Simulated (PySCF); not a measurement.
C6H6O3.
Numbering: `[CH3:1][O:2][C:3](=[O:4])[c:5]1[cH:6][cH:7][cH:8][o:9]1` (hydrogens: H10, H11, H12 on C1; H13 on C6; H14 on C7; H15 on C8)

Level: wB97X-D/pcSseg-2 in PySCF, non-relativistic, on one gas-phase PBE0-D3(BJ)/def2-TZVP geometry that isn't relaxed in the solvent. The solvent is an IEF-PCM continuum (Bondi radii, 1.10 Å for H, scaled by 1.2). Specific hydrogen bonds and non-electrostatic terms are outside this model.

Gas phase at wB97X-D/pcSseg-2: HOMO -8.87 eV, LUMO 0.52 eV, dipole 1.84 D.

Task: What does the continuum do to the energy, the frontier levels and the dipole at wB97X-D/pcSseg-2 in chloroform?

Result: 
| solvent | ε | E(solvent) − E(gas) (kJ/mol) | polarisation term (kJ/mol) | distortion of the solute (kJ/mol) | HOMO (eV) | LUMO (eV) | dipole (D) |
| --- | --- | --- | --- | --- | --- | --- | --- |
| chloroform | 4.711 | -20.29 | -22.52 | 2.23 | -8.86 | 0.46 | 2.32 |

Polarisation term: ½ Σ q·V over the induced surface charges. Distortion: the rise of the solute's own energy as its density leaves the gas-phase optimum.

Task: Which radius a makes the point-dipole formula ΔE = −[(ε − 1)/(2ε + 1)]·μ²/a³ give the value in chloroform, with the gas-phase dipole?

Result: μ = 0.724 au and |ΔE| = 0.00773 Eh give a = 1.53 Å; the farthest nucleus lies 3.88 Å from the centroid of the nuclei, so such a sphere wouldn't even hold the nuclei. The formula assumes a rigid point dipole at the centre of a sphere.

Hardware: Intel Xeon at 2.50 GHz, 2 threads, no GPU, on a shared host. Cost: 3.4 min wall, 6.8 min CPU, 2.8 GiB resident at most. This is the whole shielding run at wB97X-D/pcSseg-2 in chloroform, SCF included.

Shape of the structure used: `[CH3:1][O:2][C:3](=[O:4])[c:5]1[cH:6][cH:7][cH:8][o:9]1`: C1–O2–C3–O4 0°, O2–C3–C5–C6 180°.

The pairwise dispersion term of wB97X-D wasn't added to the energies; at a given geometry it leaves orbitals and properties as they are.
